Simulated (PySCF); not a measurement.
Isomers of C4H10P2S.

All values: CAM-B3LYP/def2-SVPD (PySCF) at GFN2-xTB geometries, gas phase, one conformer each. Core orbitals are frozen in the response; Δα² is half the sum of the squared differences of the principal polarisabilities.

**Question.** Rank by HOMO–LUMO gap, highest first.
A. `[CH3:1][C@@H:2]1[C@@H:3]([CH3:4])[P:5]1([PH2:6])=[S:7]` with C3–P5–P6–H -157° and 111°
B. `[CH3:1]/[CH:2]=[CH:3]\[P@H:4](=[S:5])[CH2:6][PH2:7]` with C2–C3–P4–S5 -68°, C3–P4–C6–P7 78°, P4–C6–P7–H 52° and -40°
C. `[CH2:1]=[CH:2][CH2:3][P@@:4]([CH3:5])([PH2:6])=[S:7]` with C1–C2–C3–P4 104°, C2–C3–P4–C5 -66°, C3–P4–P6–H 73° and 165°
D. `[PH2:1][P:2]1[CH2:3][CH2:4][S:5][CH2:6][CH2:7]1` with H–P1–P2–C3 176° and 84°, P1–P2–C3–C4 163°, P2–C3–C4–S5 -72°, C3–C4–S5–C6 63°, C4–S5–C6–C7 -62°

**Answer.** D (8.62 eV), B (7.93 eV), C (7.77 eV), A (7.60 eV).

**Question.** Rank by polarisability anisotropy Δα, highest first.
A. `[CH2:1]=[CH:2][CH2:3][P@@:4]([CH3:5])([PH2:6])=[S:7]` with C1–C2–C3–P4 104°, C2–C3–P4–C5 -66°, C3–P4–P6–H 73° and 165°
B. `[CH3:1][C@@H:2]1[C@@H:3]([CH3:4])[P:5]1([PH2:6])=[S:7]` with C3–P5–P6–H -157° and 111°
C. `[CH3:1]/[CH:2]=[CH:3]\[P@H:4](=[S:5])[CH2:6][PH2:7]` with C2–C3–P4–S5 -68°, C3–P4–C6–P7 78°, P4–C6–P7–H 52° and -40°

**Answer.** C (6.13 Å³), A (5.73 Å³), B (5.31 Å³).

All values together:

```csv
SMILES,μ (D),HOMO (eV),LUMO (eV),α (Å³),Δα (Å³)
C/C=C\[P@H](=S)CP,4.22,-7.75,0.18,17.81,6.13
PP1CCSCC1,1.04,-7.65,0.96,17.38,6.00
C[C@@H]1[C@@H](C)P1(P)=S,4.19,-7.39,0.21,18.21,5.31
C=CC[P@@](C)(P)=S,4.20,-7.51,0.27,18.39,5.73
```

Conformers: `[CH3:1]/[CH:2]=[CH:3]\[P@H:4](=[S:5])[CH2:6][PH2:7]` with C2–C3–P4–S5 -68°, C3–P4–C6–P7 78°, P4–C6–P7–H 52° and -40°; `[PH2:1][P:2]1[CH2:3][CH2:4][S:5][CH2:6][CH2:7]1` with H–P1–P2–C3 176° and 84°, P1–P2–C3–C4 163°, P2–C3–C4–S5 -72°, C3–C4–S5–C6 63°, C4–S5–C6–C7 -62°; `[CH3:1][C@@H:2]1[C@@H:3]([CH3:4])[P:5]1([PH2:6])=[S:7]` with C3–P5–P6–H -157° and 111°; `[CH2:1]=[CH:2][CH2:3][P@@:4]([CH3:5])([PH2:6])=[S:7]` with C1–C2–C3–P4 104°, C2–C3–P4–C5 -66°, C3–P4–P6–H 73° and 165°.

Cost: 4 timed runs behind this (TDDFT CAM-B3LYP/def2-SVPD; inputs of 17 atoms) needed 49 s to 3.1 min of wall time each, on one thread of Arm Neoverse N1 or Arm Neoverse V2 (where recorded). Some hosts were shared, so the times are rough.
